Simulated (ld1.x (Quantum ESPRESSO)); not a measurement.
## Pseudopotential generation for Cd (Z = 48): RRKJ, PBEsol, scalar-relativistic.

ld1.x (Quantum ESPRESSO) 7.5 was run on this input:

```
&input
   title='Cd', zed=48., rel=1, dft='PBESOL', iswitch=3,
   config='[Kr] 4d10 5s1.5 5p0',
   nld=3, rlderiv=3.00, eminld=-3.0, emaxld=5.0, deld=0.02
 /
 &inputp
   pseudotype=2, tm=.false., rho0=0.005, lloc=1,
   nlcc=.false.,
   file_pseudopw='Cd.UPF', file_wfcaegen='ae.wfc', file_wfcncgen='nc.wfc', file_beta='beta', file_chi='chi'
 /
3
5S  1  0   1.50   0.00  2.40  2.40  0.0
4D  3  2  10.00   0.00  1.55  1.55  0.0
5P  2  1   0.00   0.00  2.75  2.75  0.0
 &test
   configts(1)='4d10 5s1.5 5p0'
 /
```

Command:

```bash
ld1.x < Cd.in > Cd.out
```

The program printed (shortened: banner, matrices, multipoles, cross overlaps and the repeated all-electron block are left out):

```
Program LD1 v.7.5
     --------------------------- All-electron run ----------------------------

     Cd
     scalar relativistic calculation

     atomic number is 48.00
     dft =PBESOL   lsd =0 sic =0 latt =0  beta=0.20 tr2=1.0E-14
     Exchange-correlation= PBESOL
                           (   1   4  10   8   0   0   0)
     mesh =1239 r(mesh) =  99.86297 a.u. xmin = -7.00 dx = 0.01250
     1 Ry =  13.60569312 eV, c = 137.03599908

     n l     nl                  e(Ry)          e(Ha)          e(eV)
     1 0     1S 1( 2.00)     -1948.8543      -974.4271    -26515.5131
     2 0     2S 1( 2.00)      -289.6117      -144.8058     -3940.3679
     2 1     2P 1( 6.00)      -259.9438      -129.9719     -3536.7151
     3 0     3S 1( 2.00)       -54.2121       -27.1061      -737.5936
     3 1     3P 1( 6.00)       -44.4817       -22.2408      -605.2041
     4 0     4S 1( 2.00)        -8.0892        -4.0446      -110.0598
     4 1     4P 1( 6.00)        -5.2297        -2.6148       -71.1532
     3 2     3D 1(10.00)       -29.2423       -14.6211      -397.8611
     4 2     4D 1(10.00)        -1.1731        -0.5865       -15.9604
     5 0     5S 1( 1.50)        -0.6814        -0.3407        -9.2711
     5 1     5P 1( 0.00)        -0.2986        -0.1493        -4.0633

     final scf error:  9.7E-15 reached in  33 iterations

     Etot =  -11183.830392 Ry,   -5591.915196 Ha, -152163.764257 eV

     Ekin =   11636.905627 Ry,    5818.452813 Ha,  158328.166856 eV
     Encl =  -27032.111500 Ry,  -13516.055750 Ha, -367790.613537 eV
     Eh   =    4514.509154 Ry,    2257.254577 Ha,   61423.026144 eV
     Exc  =    -303.133672 Ry,    -151.566836 Ha,   -4124.343721 eV

     normalization and overlap integrals

     s(1S/1S) =  1.000000  <r> =   0.0304  <r2> =    0.0013  r(max) =   0.0196
     s(2S/2S) =  1.000000  <r> =   0.1317  <r2> =    0.0204  r(max) =   0.1112
     s(2P/2P) =  1.000000  <r> =   0.1149  <r2> =    0.0161  r(max) =   0.0888
     s(3S/3S) =  1.000000  <r> =   0.3586  <r2> =    0.1470  r(max) =   0.3259
     s(3P/3P) =  1.000000  <r> =   0.3573  <r2> =    0.1482  r(max) =   0.3178
     s(4S/4S) =  1.000000  <r> =   0.8791  <r2> =    0.8759  r(max) =   0.7916
     s(4P/4P) =  1.000000  <r> =   0.9603  <r2> =    1.0573  r(max) =   0.8427
     s(3D/3D) =  1.000000  <r> =   0.3348  <r2> =    0.1334  r(max) =   0.2668
     s(4D/4D) =  1.000000  <r> =   1.2823  <r2> =    2.0006  r(max) =   0.9790
     s(5S/5S) =  1.000000  <r> =   2.7427  <r2> =    8.6269  r(max) =   2.2906
     s(5P/5P) =  1.000000  <r> =   3.7861  <r2> =   16.7483  r(max) =   3.0156

     ------------------------ End of All-electron run ------------------------

     --------------------- Generating NC pseudopotential ---------------------

      Generating local pot.: lloc=1, matching radius rcloc =   2.7500

      Wfc   5S  rcut= 2.408  Estimated cut-off energy=        7.81 Ry
      Using 4 Bessel functions for this wfc, rho(0) = 0.005
      This function has    0 nodes for 0 < r <    2.408

      Wfc   4D  rcut= 1.535  Estimated cut-off energy=       99.59 Ry
      This function has    0 nodes for 0 < r <    1.535

     ------------------- End of pseudopotential generation -------------------

     Computing logarithmic derivative in   2.99687
     Message from routine run_pseudo:
     Warning: convergence not achieved
     Computing logarithmic derivative in   2.99687
     Computing the partial wave expansion
     R is outside the sphere for l=    0 j= 0.00
       no projector for channel:   1
     R is outside the sphere for l=    2 j= 0.00

     ---------------------- Testing the pseudopotential ----------------------

     Cd
     scalar relativistic calculation

     atomic number is 48.00   valence charge is 12.00
     dft =PBESOL   lsd =0 sic =0 latt =0  beta=0.20 tr2=1.0E-14
     mesh =1239 r(mesh) =  99.86297 xmin = -7.00 dx = 0.01250

     n l     nl             e AE (Ry)        e PS (Ry)    De AE-PS (Ry)
     3 2     4D   1(10.00)       -1.17307       -1.17307        0.00000
     1 0     5S   1( 1.50)       -0.68142       -0.68142        0.00000
     2 1     5P   1( 0.00)       -0.29864       -0.29864       -0.00000

     eps = 3.3E-13  iter =201

     Etot =  -11183.830392 Ry,   -5591.915196 Ha, -152163.764257 eV
     Etotps =   -91.926802 Ry,     -45.963401 Ha,   -1250.727862 eV

     Ekin =      76.349018 Ry,      38.174509 Ha,    1038.781305 eV
     Encl =    -154.070502 Ry,     -77.035251 Ha,   -2096.235975 eV
     Ehrt =      83.065573 Ry,      41.532786 Ha,    1130.164695 eV
     Ecxc =     -12.726879 Ry,      -6.363439 Ha,    -173.158005 eV
     Epseu=     -84.544012 Ry,     -42.272006 Ha,   -1150.279882 eV

     ---------------------- End of pseudopotential test ----------------------
```

Generation and configuration tests took about 3.8 s on one core of a shared server CPU.
